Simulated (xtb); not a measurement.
ClO₂W (SMILES [O]=[W](=[O])[Cl]), doublet, from a rough starting geometry (GFN-xTB shapes and energies of metal compounds can be far from the true ones) (the multiplicity is a formal guess).

Input for xtb:
```
$ xtb mol.xyz --gfn 2 --uhf 1 --opt vtight --json

# file mol.xyz
4

W      0.14375293    -0.00138443     0.07214069
O      1.59331376    -0.50882391    -0.38907454
O     -0.70156263    -0.84317285     1.40525509
Cl    -0.96703847     1.33910596    -1.12691456
```

**Question.** Estimate the total energy at the end of the optimisation that GFN2-xTB (xtb) returns for this input.

**Answer.** -15.127827 Ha

**Question.** Give the dipole moment at the level GFN2-xTB.

**Answer.** 5.38 D
